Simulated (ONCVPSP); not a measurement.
## LDA (Perdew-Zunger) ONCV dataset for V (Z = 23), scalar-relativistic all-electron reference.

The input file (ONCVPSP 4.0.1):

```
# ATOM AND REFERENCE CONFIGURATION
# atsym  z   nc   nv     iexc    psfile
  V 23.00    5    3        3      upf
#
#   n    l    f
    1    0    2.00
    2    0    2.00
    2    1    6.00
    3    0    2.00
    3    1    6.00
    3    2    3.00
    4    0    1.75
    4    1    0.25
#
# PSEUDOPOTENTIAL AND OPTIMIZATION
# lmax
    3
#
#   l,   rc,      ep,       ncon, nbas, qcut
    0    2.00    0.00    4    7    4.10
    1    2.70    0.00    4    9    2.90
    2    1.20    0.00    4    8   10.70
    3    2.80    0.46    5    9    3.90
#
# LOCAL POTENTIAL
# lloc, lpopt,  rc(5),   dvloc0
    4    2    1.00    2.00
#
# VANDERBILT-KLEINMAN-BYLANDER PROJECTORs
# l, nproj, debl
    0    1    3.00
    1    2    3.80
    2    2    2.10
    3    2    0.80
#
# MODEL CORE CHARGE
# icmod, fcfact, rcfact
    1    0.70    0.00
#
# LOG DERIVATIVE ANALYSIS
# epsh1, epsh2, depsh
   -2.00    5.00    0.02
#
# OUTPUT GRID
# rlmax, drl
    6.00    0.01
#
# TEST CONFIGURATIONS
# ncnf
    4
# nvcnf
#   n    l    f
    3
    3    2    3.00
    4    0    2.00
    4    1    0.00
#
    3
    3    2    3.00
    4    0    1.00
    4    1    0.00
#
    3
    3    2    3.00
    4    0    0.00
    4    1    0.00
#
    3
    3    2    3.50
    4    0    1.50
    4    1    0.00
#
```

Command:

```bash
oncvpsp.x < V.dat > V.out
```

The program printed (shortened: citation, most of the input echo, consistency checks and plot data are left out):

```
ONCVPSP  (Optimized Norm-Conservinng Vanderbilt PSeudopotential)
scalar-relativistic version 4.0.1

#   n    l    f        energy (Ha)
    1    0    2.00    -1.9666564E+02
    2    0    2.00    -2.2102643E+01
    2    1    6.00    -1.8491992E+01
    3    0    2.00    -2.5797263E+00
    3    1    6.00    -1.6289209E+00
    3    2    3.00    -2.1057439E-01
    4    0    1.75    -1.8674178E-01
    4    1    0.25    -6.3193223E-02

Reference configufation results
  iterations    29
  all-electron total energy (Ha)   -9.47027629D+02

Begin loop to  construct optimized pseudo wave functions
and semi-local pseudopoentials for all angular momenta

Calculating optimized projector #   1

 for l=   0

    Fraction of norm inside rc  0.121507
    Optimizing pswf for qcut=   4.10 a_B^-1,  ecut=   8.39 Ha

optimize: ERROR ps0norm > uunorm, code will stop
```

The run stopped because the continuity conditions at rc already need more norm inside rc than the all-electron wave has, so norm conservation cannot be met.

The run took about 0.28 s on one core of a shared server CPU.
